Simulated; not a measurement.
Results of a calculation; reference values are marked as such.
Question: Coulomb parameter of the 5f shell of the nobelium ion No2+ in the model configuration [Rn] 5f13 6d1, as a second difference U = [E(n + 1) + E(n - 1) - 2 E(n)] / (1)^2 with all orbitals relaxed. "Bare": the charge of the atom changes with n. "Screened": the 6d shell takes up the change at fixed total charge, which measures U(5f,5f) + U(6d,6d) - 2 U(5f,6d). Code: a radial shooting solver on a logarithmic mesh with Libxc functionals. Model: scalar-relativistic Kohn-Sham, PBEsol, spin-unpolarised, spherical densities, finite nucleus; Fermi nuclear charge, rms radius 5.9 fm (estimated from 0.836 A^(1/3) + 0.57 fm). Estimate both.

Answer: U(bare) = 15.005 eV, U(screened by 6d) = 3.409 eV, against the Slater integral F0(5f,5f) = 24.498 eV with frozen orbitals.

Time and hardware: 5 timed runs behind this took 0.3 to 0.32 s of wall time each (median 0.31 s), on one thread (processor not recorded).
